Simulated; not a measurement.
All-electron atom: U2+ in [Rn] 5f4 (the NIST ground configuration). Method: Dirac Kohn-Sham, PBEsol, spin-unpolarised, spherical densities, point nucleus; open shells fill j = l - 1/2 first; computed with a radial shooting solver on a logarithmic mesh with Libxc functionals.

Normalised radial functions P(r) = r R(r) (large component), r in bohr:

r,5d5/2,6p3/2,6d3/2
0.002648,0.0002,0.0067,0.0002
0.003647,0.0006,0.0117,0.0004
0.004983,0.0014,0.0198,0.0007
0.006807,0.0033,0.0326,0.0015
0.009374,0.0077,0.0525,0.0032
0.01281,0.0173,0.0797,0.0067
0.01764,0.0382,0.1136,0.0137
0.02409,0.0786,0.1441,0.0266
0.03318,0.1529,0.1529,0.0494
0.04533,0.2646,0.1115,0.0819
0.06193,0.3972,0.0026,0.1179
0.08528,0.4784,-0.1453,0.1349
0.1165,0.3718,-0.2113,0.0946
0.1604,-0.0188,-0.0721,-0.0242
0.2192,-0.5109,0.1990,-0.1575
0.3019,-0.6580,0.2813,-0.1717
0.4124,-0.1310,-0.0356,0.0081
0.5634,0.7377,-0.4127,0.2429
0.7759,1.2235,-0.2930,0.2717
1.06,1.0018,0.3026,0.0001
1.46,0.4850,0.7976,-0.3928
1.994,0.1438,0.7931,-0.6377
2.746,0.0223,0.4583,-0.6303
3.752,0.0017,0.1603,-0.4334
5.125,0.0000,0.0308,-0.2029
7.058,0.0000,0.0025,-0.0544
9.643,0.0000,0.0001,-0.0075

5d5/2: eigenvalue -103.71 eV, 2 radial nodes at r = 0.159, 0.433 bohr, <r> = 0.900 bohr, 90 % of the charge inside 1.31 bohr. 6p3/2: eigenvalue -31.798 eV, 4 radial nodes at r = 0.0623, 0.175, 0.402, 0.917 bohr, <r> = 1.91 bohr, 90 % of the charge inside 2.76 bohr. 6d3/2 (empty): eigenvalue -13.251 eV, 3 radial nodes at r = 0.152, 0.408, 1.06 bohr, <r> = 2.80 bohr, 90 % of the charge inside 4.20 bohr.

Cost: the calculation behind this needed 0.24 s (wall time) on one thread (processor not recorded).
